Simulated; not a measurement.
Values are calculated unless marked as measured or tabulated.
The californium ion Cf33+, configuration [Kr] 4d10 4f14 5s2 5p3.

Level of theory: scalar-relativistic Kohn-Sham, PBE, spin-polarised, spherical densities, finite nucleus; open shells are filled with parallel spins first (spin-orbit coupling, left out, can overturn this in heavy ions); Fermi nuclear charge, rms radius 5.84 fm (estimated from 0.836 A^(1/3) + 0.57 fm) (a radial shooting solver on a logarithmic mesh with Libxc functionals).

Energy parts (eV):
total: -882102.40
kinetic: 1068923.48
electron-nucleus: -2193287.12
Hartree: 255571.37
exchange-correlation: -13310.13

Orbitals (lengths in bohr, moments of r in powers of bohr; r(90%) holds 90 % of the orbital's charge):
\begin{tabular}{lrrrr}
orbital & occ. & eigenvalue (eV) & <r^4> & r(90%) \\ \hline
1s up & 1 & -136516.8 & 1.389e-07 & 0.0231 \\
1s down & 1 & -136515.5 & 1.389e-07 & 0.0231 \\
2s up & 1 & -26989.99 & 0.00001838 & 0.0815 \\
2s down & 1 & -26989.35 & 0.00001838 & 0.0815 \\
2p up & 3 & -22091.01 & 0.00001791 & 0.0809 \\
2p down & 3 & -22090.05 & 0.00001791 & 0.0809 \\
3s up & 1 & -7687.631 & 0.0006432 & 0.197 \\
3s down & 1 & -7686.865 & 0.0006431 & 0.197 \\
3p up & 3 & -6345.707 & 0.0008054 & 0.209 \\
3p down & 3 & -6344.875 & 0.0008053 & 0.209 \\
3d up & 5 & -5294.668 & 0.0006253 & 0.197 \\
3d down & 5 & -5293.859 & 0.0006252 & 0.197 \\
4s up & 1 & -2731.942 & 0.01222 & 0.409 \\
4s down & 1 & -2730.596 & 0.01220 & 0.409 \\
4p up & 3 & -2289.842 & 0.01722 & 0.447 \\
4p down & 3 & -2288.366 & 0.01715 & 0.446 \\
4d up & 5 & -1886.330 & 0.02051 & 0.469 \\
4d down & 5 & -1884.650 & 0.02037 & 0.468 \\
4f up & 7 & -1476.984 & 0.01949 & 0.466 \\
4f down & 7 & -1475.275 & 0.01927 & 0.465 \\
5s up & 1 & -1293.318 & 0.1528 & 0.765 \\
5s down & 1 & -1285.405 & 0.1523 & 0.765 \\
5p up & 3 & -1131.165 & 0.2168 & 0.836 \\
5p down & 0 & -1122.785 & 0.2173 & 0.837 \\
5d up & 0 & -969.5896 & 0.2924 & 0.903 \\
5d down & 0 & -961.4302 & 0.2944 & 0.905 \\
6s up & 0 & -761.3618 & 1.103 & 1.25 \\
6s down & 0 & -756.5516 & 1.108 & 1.25 \\
\end{tabular}

The highest occupied level is 5p up at -1131.2 eV. The electron density at the nucleus is 1.15e+07 e/bohr^3 (large components only).

Timing: the calculation behind this took 0.28 s (wall time) on one thread (processor not recorded).
